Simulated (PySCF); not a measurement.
**Levels of Rn⁴⁹⁺ from EOM-EA-GCCSD**

Reference: closed-shell Rn⁵⁰⁺, [Kr]; one electron is added. Calculated with PySCF 2.14, two-component X2C-1e with screened spin-orbit coupling, an even-tempered Gaussian basis (18 s from 3.2 bohr⁻², ratio 2.6; 16 p from 4.1 bohr⁻², ratio 2.6; 11 d from 4.1 bohr⁻², ratio 2.6; 5 f from 4.2 bohr⁻², ratio 2.8); frozen [Ar] 3d10; the 114 highest virtual spinors dropped; of the others 74 kept and the rest restored at second order. No Breit or QED terms. Binding energies in eV.

```json
{"level": "4d3/2", "Koopmans": "2674.8", "second order": "2676.6", "EOM-CCSD": "2676.5"}
{"level": "4d5/2", "Koopmans": "2631.0", "second order": "2632.7", "EOM-CCSD": "2632.6"}
```

For comparison, the ionisation energy of Rn⁴⁹⁺ is 2674 ± 4 eV (theoretical estimate listed by NIST; NIST Atomic Spectra Database, ionization energies).

The PySCF run behind this took 11 s (wall time) on one thread of Arm Neoverse V1. The host was shared with other jobs. Work shared with other runs, such as the integrals, isn't counted.
